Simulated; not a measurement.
`CB(F)C=O` + HI → `CB(F)I` + `C=O`  (ligand exchange at a B–C bond)

Calculated with an electronic-structure code (gas phase, PBE0-D4/def2-TZVP geometries, no zero-point term in ΔE). CBS: MP2 limit from def2 TZ/QZ plus the TZ coupled-cluster correction, frozen cores. This one scheme is used for every species. DFT in def2-TZVPP. HSE06 is defined as in plane-wave codes. Elements past krypton have def2 core potentials. For I outer-core shells are correlated without core-valence functions, which leaves a few kJ/mol of doubt a bond. One conformer a species, not always the lowest.

Q: Is it downhill or uphill in electronic energy at CCSD(T)/CBS, and by how much? (An estimate is asked.)

A: Computed: Downhill: ΔE = -0.86 eV.

Q: What do these levels give: LDA (SPW92), revPBE-D4, PBE0-D4, r2SCANh-D4, r2SCAN0-D4, BHLYP-D4, ωB97X-V, PBE-QIDH, revPBE, HSE06, HF/def2-QZVPP, MP2/CBS(def2)? (Best estimate.)

A: Computed: LDA (SPW92) -0.79, revPBE-D4 -0.85, PBE0-D4 -0.85, r2SCANh-D4 -0.86, r2SCAN0-D4 -0.87, BHLYP-D4 -0.82, ωB97X-V -0.79, PBE-QIDH -0.88, revPBE -0.84, HSE06 -0.84, HF/def2-QZVPP -0.80, MP2/CBS(def2) -0.98 eV.

Largest T1 diagnostic among the species: 0.015.

Leaving LDA and LC-ωPBE aside and taking each functional with its dispersion term where it has one, the values, not all of them listed here, spread over 0.13 eV, from PBE-QIDH to CAM-B3LYP-D4. LDA lies +0.04 eV from PBE without D4. At CCSD(T), def2-SVP lies +0.11 eV from the extrapolated value and def2-TZVPP +0.04 eV.

Wall times of runs on species here (2 to 9 atoms): revPBE-D4/def2-TZVPP single point (4 runs), 0.3 to 1.8 s each; PBE0-D4/def2-TZVP vibrational analysis (4 runs), 3.6 s to 2.4 min each. They ran on 2 threads of Intel Xeon at 2.6 GHz (where recorded). Some hosts were shared, so the times are rough. The program was a development build.
